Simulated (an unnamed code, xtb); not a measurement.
One start relaxed at several levels (xtb for GFN2-xTB, else the unnamed code in def2-TZVP with def2 ECPs; the unnamed code runs restricted): SbCl5 (intended: SMILES [Cl][Sb]([Cl])([Cl])([Cl])[Cl]), all coordinates scaled by 0.88.

```xyz
6

Sb    -0.0012     0.0009     0.0010
Cl    -0.1197     0.5328    -1.9943
Cl     1.3308     1.5921     0.3489
Cl    -1.3308    -1.5898    -0.3454
Cl     1.4455    -1.3439     0.6170
Cl    -1.3245     0.8078     1.3728
```
Charge 0, spin multiplicity 1.

Bonds are judged by distance (1.2 times the sum of covalent radii, 1.32 for bridging hydrogen, 1.5 where pieces are held stiffly; atoms across a flat four-ring of two O, N, S or halogen bridges, and doubly bridged s-block atoms, are not joined).

| level | first stationary point | lowering from it (kcal/mol) | final structure | point group | Cl–Sb bonds (Å) | lowest mode (cm⁻¹) | rough cost (core-s, shared machine) |
|---|---|---|---|---|---|---|---|
| GFN2-xTB | minimum | 0.0 | same bonds | D3h | 2.352 to 2.390 | 38 | - |
| PBE | minimum | 0.0 | same bonds | D3h | 2.337 to 2.374 | 54 | 300 |
| B3LYP (VWN5) | minimum | 0.0 | same bonds | D3h | 2.333 to 2.375 | 57 | 700 |
